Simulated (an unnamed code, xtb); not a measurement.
Ranking isomers of C2H5FSi

3 gas-phase structures of C2H5FSi, from a drawn sample of its isomers (lower ones may exist). Each was relaxed with GFN2-xTB:

A. `F/C=C\[SiH3]`, a singlet
B. `F/C=C/[SiH3]`, a singlet
C. `C=C(F)[SiH3]`, a singlet

Make a reasoned guess at their ranking by r2SCAN-D4/def2-SVP single-point energy.

Calculated order at r2SCAN-D4/def2-SVP: A (0.0), B (0.2), C (3.7) kcal/mol. Less than 1 kcal/mol parts A and B, so the order within that pair means little.

Energies above the lowest of each column, in kcal/mol; the last columns are at PBE0-D3(BJ)/def2-SVP geometries:

| structure | GFN2-xTB | HF/STO-3G | r2SCAN-D4/def2-SVP | PBE0-D3(BJ)/def2-SVP | CCSD(T)/def2-TZVP |
| --- | --- | --- | --- | --- | --- |
| A | 0.5 | 0.6 | 0.0 | 0.1 | 0.7 |
| B | 0.0 | 0.0 | 0.2 | 0.0 | 0.0 |
| C | 1.8 | 2.2 | 3.7 | 3.8 | 3.2 |

Every level run on B puts it lowest or level with the lowest. CCSD(T)/def2-TZVP orders those it was run on as B (0.0), A (0.7), C (3.2) kcal/mol. Less than 1 kcal/mol parts B and A, so the order within that pair means little.

Programs: unnamed code, xtb 6.7.1.

Wall-clock times with 9 atoms in the input: unnamed code (15 runs), 0.1 to 51 s each. They ran on 2 threads of Arm Neoverse V2. The times give a sense of scale. The hosts were shared with other jobs. The unnamed code was a development build.
